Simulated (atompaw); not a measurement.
# How hard is this mendelevium (Md) PAW (atompaw) potential?

* Element: Md
* Generator: atompaw 4.2.0.5
* Type: PAW
* Functional: LDA (PW92)
* Relativity: scalar-relativistic
* Frozen core: [Xe] 4f14 5d10
* Valence charge: 23
* Reference configuration: 5f13 6s2 6p6 6d0 7s0 7p0 (charge +2)
* Partial waves: 6s (bound): rc 2.25 bohr; 7s (bound, empty): rc 3.00 bohr; 6p (bound): rc 1.90 bohr; 7p (bound, empty): rc 2.25 bohr; 6d (bound, empty): rc 3.00 bohr; 6d channel at 1.85 Ry: rc 3.00 bohr; 5f (bound): rc 0.80 bohr; 5f channel at 1.2 Ry: rc 0.80 bohr
* Local potential: vpsmatchnc scheme with l = 4 at 0 Ry, radius 2.75 bohr
* Core correction: smooth core density matched at 2.55 bohr
* Augmentation charge: sinc compensation charge, radius 2.35 bohr; PAW radius 3.00 bohr; waves and projectors: custom rrkj gramschmidtortho

The pseudo-atom Hamiltonian at the reference potential is diagonalised in spherical Bessel functions j_l(qr) that vanish at 20 bohr, with q² up to the cutoff. All-electron valence levels (Ry): 6s -5.6937, 7s -1.1818, 6p -2.9808, 7p -0.7303, 6d -0.9701, 5f -1.5135.

How do the lowest levels (Ry) of each channel move with the cutoff, and are there ghosts?

```csv
cutoff (Ry),s #1,s #2,s #3,p #1,p #2,d #1,d #2,f #1,Σ f·Δε (mRy)
8,-5.6679,-1.1818,-0.4612,-2.8699,-0.6823,-0.9595,-0.3645,-0.2903,16612.0
15,-5.6932,-1.1818,-0.4621,-2.9714,-0.7190,-0.9700,-0.3654,-0.2962,15875.5
25,-5.6937,-1.1819,-0.4629,-2.9806,-0.7300,-0.9701,-0.3655,-0.3030,15731.3
35,-5.6937,-1.1819,-0.4631,-2.9807,-0.7302,-0.9701,-0.3655,-0.3090,15652.0
50,-5.6937,-1.1819,-0.4632,-2.9808,-0.7302,-0.9701,-0.3655,-0.3235,15463.4
70,-5.6937,-1.1819,-0.4632,-2.9808,-0.7303,-0.9701,-0.3655,-0.4480,13845.5
100,-5.6937,-1.1819,-0.4632,-2.9808,-0.7303,-0.9701,-0.3655,-1.0771,5667.0
140,-5.6937,-1.1819,-0.4632,-2.9808,-0.7303,-0.9701,-0.3655,-1.4243,1152.6
180,-5.6937,-1.1819,-0.4632,-2.9808,-0.7303,-0.9701,-0.3655,-1.5019,144.3
260,-5.6937,-1.1819,-0.4632,-2.9808,-0.7303,-0.9701,-0.3655,-1.5119,13.8
400,-5.6937,-1.1819,-0.4632,-2.9808,-0.7303,-0.9701,-0.3655,-1.5130,0.0
```

Result: no extra level below or beside the all-electron valence levels (s, p, d, f tested); 10 mRy is reached at 300 Ry and 1 mRy at over 300 Ry.

Cost: the atompaw run behind this took 16 s (wall time) on one thread (processor not recorded).
